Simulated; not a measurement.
Reactions of C₂H₄SeSi, SMILES `C#C[Se][SiH3]`.

Isolated molecules relaxed with PBE0-D4/def2-TZVP; ΔE leaves out vibrations. CCSD(T)/CBS is the MP2 limit (def2-TZVPP, def2-QZVPP) plus CCSD(T) − MP2 in def2-TZVPP, frozen cores. This one scheme is used for every species. Functionals use def2-TZVPP. Elements past krypton have def2 core potentials. For Ga, Ge, In, Se outer-core shells are correlated without core-valence functions, which leaves a few kJ/mol of doubt a bond. Scalar relativity is left out up to krypton. One conformer a species, not always the lowest.

| reaction | CCSD(T)/CBS(def2) (kcal/mol) |
| --- | --- |
| `C#C[Se][SiH3]` + BH₃ → `BC#C` + `[SiH3][SeH]` | -23.4 |
| `C#C[Se][SiH3]` + `[CH3][InH2]` → `[SiH3][InH2]` + `C#C[Se]C` | ? |
| `C#C[Se][SiH3]` + `OC(F)[SiH3]` → `FC([SiH3])O[SiH3]` + `C#C[SeH]` | -4.0 |
| `C#C[Se][SiH3]` + silanol → `O[SiH2][Se][SiH3]` + acetylene | ? |
| `C#C[Se][SiH3]` + `O=C([SiH3])S` → `O=C([SiH3])S[SiH3]` + `C#C[SeH]` | 0.7 |
| `C#C[Se][SiH3]` + CH₃NH₂ → `C#CNC` + `[SiH3][SeH]` | ? |
| `C#C[Se][SiH3]` + `C[SeH]` → `C[Se][Se][SiH3]` + acetylene | -14.2 |
| `C#C[Se][SiH3]` + `[OH][GeH3]` → `[SiH3][O][GeH3]` + `C#C[SeH]` | -8.7 |
| `C#C[Se][SiH3]` + `[CH3][Ga]([CH3])[OH]` → `[CH3][Ga]([CH3])[O][SiH3]` + `C#C[SeH]` | -9.5 |
| `C#C[Se][SiH3]` + H₂ → `C#C[SeH]` + SiH₄ | 10.8 |

**Question.** Fill in the missing values. (Estimate.)

**Answer.** The calculation gave: `C#C[Se][SiH3]` + `[CH3][InH2]` → `[SiH3][InH2]` + `C#C[Se]C`: +12.4 kcal/mol; `C#C[Se][SiH3]` + silanol → `O[SiH2][Se][SiH3]` + acetylene: -28.2 kcal/mol; `C#C[Se][SiH3]` + CH₃NH₂ → `C#CNC` + `[SiH3][SeH]`: +2.5 kcal/mol.

Largest T1 diagnostic: 0.017, for `O=C([SiH3])S`.

Wall-clock times of runs on species here (2 to 14 atoms): PBE0-D4/def2-TZVPP single point (25 runs), 0.05 to 4.6 s each on 2 to 4 threads, plus one NVIDIA H100 GPU for one of the runs; PBE0-D4/def2-TZVP vibrational analysis (21 runs), 0.15 s to 3 min each on 2 to 4 threads, plus one NVIDIA H100 GPU for one of the runs. They ran on various AMD EPYC, Arm Neoverse and Intel Xeon processors (where recorded). Some hosts and some GPUs were shared, so the times are rough. The program was a development build.
